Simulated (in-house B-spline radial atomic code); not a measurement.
Inner levels of einsteinium as electrons are removed. A shift is the extra binding of the orbital against the neutral atom ([Rn] 5f11 7s2). The density at the nucleus is averaged over the nuclear charge. Computed with a radial B-spline atomic code at the basis-set limit: Dirac-Hartree-Fock, average of the configuration, finite nuclei.

```csv
ion,configuration,shift of 3d5/2 (eV),shift of 4s1/2 (eV),shift of 3p3/2 (eV),radius of 3d5/2 (bohr),radius of 4s1/2 (bohr),radius of 3p3/2 (bohr),Σ<r²> (bohr²),change of density at nucleus (bohr⁻³)
Es20+,[Xe] 4f14 5d10 6s1,450.08,443.42,449.87,0.12858,0.28324,0.14287,14.079,412.09
Es21+,[Xe] 4f14 5d10,?,?,?,?,?,?,?,?
Es22+,[Xe] 4f14 5d9,518.1,508.82,517.65,0.12857,0.28314,0.14284,12.114,-3446.76
Es23+,[Xe] 4f14 5d8,558.45,547.4,557.85,0.12855,0.28304,0.14283,11.455,-2929.5
Es24+,[Xe] 4f14 5d7,?,?,?,?,?,?,?,?
Es25+,[Xe] 4f14 5d6,641.25,626.36,640.31,0.12852,0.28283,0.14279,10.198,-1839.28
Es26+,[Xe] 4f14 5d5,?,?,?,?,?,?,?,?
Es27+,[Xe] 4f14 5d4,726.82,707.66,725.49,0.12848,0.2826,0.14275,9.0164,-675.07
Es28+,[Xe] 4f14 5d3,770.62,749.17,769.09,0.12846,0.28247,0.14272,8.4515,-65.31
Es29+,[Xe] 4f14 5d2,815.11,791.25,813.35,0.12844,0.28234,0.1427,7.903,562.74
```

Fill in the row of Es21+.

shift of 3d5/2 (eV): 478.47; shift of 4s1/2 (eV): 470.85; shift of 3p3/2 (eV): 478.16; radius of 3d5/2 (bohr): 0.12858; radius of 4s1/2 (bohr): 0.28323; radius of 3p3/2 (bohr): 0.14286; Σ<r²> (bohr²): 12.796; change of density at nucleus (bohr⁻³): -3945.38.

Fill in the row of Es24+.

shift of 3d5/2 (eV): 599.5; shift of 4s1/2 (eV): 586.59; shift of 3p3/2 (eV): 598.73; radius of 3d5/2 (bohr): 0.12853; radius of 4s1/2 (bohr): 0.28294; radius of 3p3/2 (bohr): 0.14281; Σ<r²> (bohr²): 10.817; change of density at nucleus (bohr⁻³): -2393.63.

Fill in the row of Es26+.

shift of 3d5/2 (eV): 683.69; shift of 4s1/2 (eV): 666.72; shift of 3p3/2 (eV): 682.56; radius of 3d5/2 (bohr): 0.1285; radius of 4s1/2 (bohr): 0.28272; radius of 3p3/2 (bohr): 0.14277; Σ<r²> (bohr²): 9.5982; change of density at nucleus (bohr⁻³): -1266.25.

Timing: 11 timed runs behind this took 0.93 to 2.6 s of wall time each (median 1.2 s), on one thread (processor not recorded).
